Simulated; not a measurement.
Z-matrix (Å, degrees):
```
C
O 1 1.402
H 1 1.099 2 113.5
H 1 1.096 2 110.1 3 120.6
H 1 1.096 2 110.1 3 -120.6
Ga 2 1.787 1 123.2 3 -0.5
S 6 2.195 2 111.1 1 -179.9
C 6 1.954 2 122.5 1 0.1
H 7 1.344 6 92.0 2 -0.0
H 8 1.090 6 110.7 2 -179.4
H 8 1.092 6 110.2 2 60.1
H 8 1.092 6 110.2 2 -59.0
```

Charge 0, multiplicity 1.

Problem. List the PBE0/def2-TZVPP orbital energies in eV. (Best estimate.)

Solution. The calculation gave: Occupied: -10147.21, -2422.15, -1253.03, -1109.22, -1109.12, -1109.10, -522.18, -279.14, -278.21, -217.50, -161.32, -161.25, -161.16, -151.38, -104.39, -104.15, -104.10, -27.67, -23.54, -23.40, -23.37, -23.36, -23.23, -19.94, -19.46, -18.48, -13.38, -12.28, -12.14, -11.79, -11.58, -11.30, -10.02, -8.55, -8.01, -8.01, -7.35. Lowest empty: -0.37, -0.05, 0.81, 1.37, 1.79, 2.55, 2.82, 3.21.
